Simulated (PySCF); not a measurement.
Constitutional and geometric isomers with formula C2H8B2. Isolated molecules, 0 K electronic values unless said otherwise. One relaxed conformer stands for each flexible species; it need not be the lowest. Strings in code marks are SMILES.

The numbers are results of PBE-D3(BJ)/def2-TZVP // B3LYP-D3(BJ)/def2-TZVP (PySCF 2.14.0), not measurements. All candidates: neutral, multiplicity 1. Excitations are Tamm–Dancoff values on a coarser integration grid. The basis has no diffuse functions, so Rydberg states are missing or too high.

```json
{
  "S1 excitation (TDA)": "4.95 eV",
  "T1 excitation (TDA)": "4.51 eV",
  "HOMO–LUMO gap": "4.79 eV"
}
```

### Question
Identify which member has these values.
A. `BCCB`
B. `CBBC` (C–B–B–C torsion 90°)
C. `BB(C)C`
D. `BBCC`

### Answer
A, `BCCB`. The others give `CBBC` (C–B–B–C torsion 90°): 4.57 eV, 3.82 eV, 4.27 eV; `BB(C)C`: 4.20 eV, 3.44 eV, 3.90 eV; `BBCC`: 4.40 eV, 3.63 eV, 4.10 eV
